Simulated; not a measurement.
Reaction (redistribution): `[CH3][GeH2][CH]=O` + `[Se]=C[TeH]` → `[CH3][GeH2][CH]=[Se]` + `O=C[TeH]`

Isolated molecules relaxed with PBE0-D4/def2-TZVP; ΔE leaves out vibrations. CBS: MP2 limit from def2 TZ/QZ plus the TZ coupled-cluster correction, frozen cores. Functionals use def2-TZVPP. Elements past krypton have def2 core potentials. For Ge, Se, Te outer-core shells are correlated without core-valence functions, which leaves a few kJ/mol of doubt a bond. Scalar relativity is left out up to krypton. One conformer a species, not always the lowest.

`[CH3][GeH2][CH]=O`:

Cartesian coordinates in Å:
```
C -1.288 -0.191 0.738
Ge 0.620 0.056 0.464
C 0.960 0.184 -1.509
O 0.069 0.111 -2.311
H -1.519 -0.266 1.801
H -1.834 0.653 0.315
H -1.618 -1.101 0.237
H 1.147 1.351 1.116
H 1.452 -1.122 1.009
H 2.010 0.325 -1.861
```

`[Se]=C[TeH]`:

Cartesian coordinates in Å:
```
Se -0.604 -0.784 -2.075
C 0.089 -0.226 -0.562
Te -0.995 0.467 1.048
H 1.165 -0.221 -0.400
H 0.345 0.764 1.988
```

`[CH3][GeH2][CH]=[Se]`:

Cartesian coordinates in Å:
```
C 0.877 1.144 -0.393
Ge 0.154 -0.657 -0.424
C -1.271 -0.846 0.906
Se -1.812 0.432 1.975
H 1.284 1.366 0.593
H 1.669 1.240 -1.137
H 0.091 1.866 -0.612
H 1.227 -1.716 -0.096
H -0.454 -1.011 -1.798
H -1.763 -1.817 0.987
```

`O=C[TeH]`:

```xyz
5

O    -0.374    1.288   -1.291
C    -0.117    0.644   -0.327
Te    0.034   -1.496   -0.337
H     0.069    1.082    0.672
H     0.388   -1.519    1.283
```

```json
{"level": "r2SCAN-D4", "ΔE (eV)": "-0.20"}
{"level": "PBE0-D4", "ΔE (eV)": "-0.19"}
{"level": "r2SCAN", "ΔE (eV)": "-0.20"}
{"level": "SCS-MP2/def2-QZVPP", "ΔE (eV)": "-0.19"}
```

Task: What does CCSD(T)/CBS give? (An estimate is asked.)

Result: the program gave: -0.22 eV. The listed levels differ from it by 0.02, 0.03, 0.02, 0.03 eV.

Largest T1 diagnostic among the species: 0.016.

CCSD(T)/CBS has its own doubt, a few kJ/mol and more with outer-core shells, so smaller differences from it don't rank the levels.

Wall-clock times of runs on species here (5 to 10 atoms): PBE0-D4/def2-TZVPP single point (4 runs), 1.2 to 4.1 s each on 2 to 4 threads; r2SCAN-D4/def2-TZVPP single point (4 runs), 2.5 to 6 s each on 2 to 4 threads; MP2/def2-QZVPP single point (4 runs), 7 to 41 s each on 2 to 4 threads; PBE0-D4/def2-TZVP relaxation (4 runs), 11 to 69 s each on 2 to 4 threads; PBE0-D4/def2-TZVP vibrational analysis (2 runs), 34 to 64 s each on 2 threads; CCSD(T)/def2-TZVPP single point (4 runs), 22 s to 4.6 min each on 2 to 4 threads. They ran on Arm Neoverse V1 or Arm Neoverse V2. The hosts were shared, and the program was a development build.
